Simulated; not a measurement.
Results of a calculation; reference values are marked as such.
Problem. All-electron atom: Hs IV in [Rn] 5f14 6d4 7s1. Level of theory: Dirac Kohn-Sham, exchange-only PBE, spin-unpolarised, spherical densities, point nucleus; open shells are shared between the two j in proportion to 2j + 1 (a radial shooting solver on a logarithmic mesh with Libxc functionals). Some entries of the table are withheld. Estimate them.

orbital,occ.,eigenvalue (hartree),<r> (bohr),r(max) (bohr)
1s1/2,2,-6413.826,0.01044,0.005743
2s1/2,2,-1281.184,0.04296,0.03694
2p1/2,2,-1239.691,0.03382,0.02477
2p3/2,4,-913.8248,0.04655,0.03612
3s1/2,2,-340.1033,0.1134,0.1060
3p1/2,2,-321.6641,(1),0.09702
3p3/2,4,-243.4925,(2),0.1191
3d3/2,4,-217.0463,0.1095,0.09032
3d5/2,6,-203.1505,0.1158,0.09580
4s1/2,2,-95.67350,0.2439,0.2348
4p1/2,2,-87.08162,0.2403,0.2298
4p3/2,4,-65.14386,0.2823,0.2706
4d3/2,4,(3),0.2742,0.2567
4d5/2,6,(4),0.2856,0.2674
4f5/2,6,-32.04803,(5),0.2199
4f7/2,8,-30.98882,(6),0.2244
5s1/2,2,-24.54695,(7),0.4707
5p1/2,2,-20.86226,(8),0.4776
5p3/2,4,-14.78025,(9),0.5558
5d3/2,4,-9.60186,0.6226,0.5786
5d5/2,6,-8.72898,0.6492,0.6014
6s1/2,2,-4.96276,1.023,0.9526
6p1/2,2,-3.73431,1.108,1.012
5f5/2,6,-2.75933,0.7920,0.6646
5f7/2,8,-2.59409,0.8123,0.6783
6p3/2,4,-2.59167,1.346,1.213
6d3/2,1.6,-1.25959,1.767,1.493
7s1/2,1,-1.19775,2.400,2.177
6d5/2,2.4,-1.16898,1.868,1.576
7p1/2,0,-0.91576,2.771,2.489
7p3/2,0,-0.75340,3.284,3.008

Solution. 
(1) 3p1/2 <r> (bohr): 0.1055
(2) 3p3/2 <r> (bohr): 0.1282
(3) 4d3/2 eigenvalue (hartree): -52.43103
(4) 4d5/2 eigenvalue (hartree): -48.77232
(5) 4f5/2 <r> (bohr): 0.2655
(6) 4f7/2 <r> (bohr): 0.2709
(7) 5s1/2 <r> (bohr): 0.4867
(8) 5p1/2 <r> (bohr): 0.4978
(9) 5p3/2 <r> (bohr): 0.5825

Time and hardware: the run behind this took 0.21 s (wall time) on one thread (processor not recorded).
